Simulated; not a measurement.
All-electron atom: the actinium ion Ac53+ in [Kr]. All-electron calculation, scalar-relativistic Kohn-Sham, LB94 model potential, spin-polarised, spherical densities, finite nucleus; Fermi nuclear charge, rms radius 5.6697 fm. Program: a radial shooting solver on a logarithmic mesh with Libxc functionals. Some entries of the table are withheld. Estimate them.

orbital,occ.,eigenvalue (eV),<r^2> (bohr^2)
1s,2,-110214.7,0.0002865
2s,2,-22723.88,0.004287
2p,6,(1),0.003765
3s,2,-7730.829,0.02682
3p,6,(2),0.02812
3d,10,-6048.658,0.02308
4s,2,-3669.554,(3)
4p,6,(4),0.1154

Answer. 
(1) 2p eigenvalue (eV): -19562.94
(2) 3p eigenvalue (eV): -6838.557
(3) 4s <r^2> (bohr^2): 0.1057
(4) 4p eigenvalue (eV): -3339.245

Time and hardware: the run behind this took 0.17 s of wall time on one thread (processor not recorded).
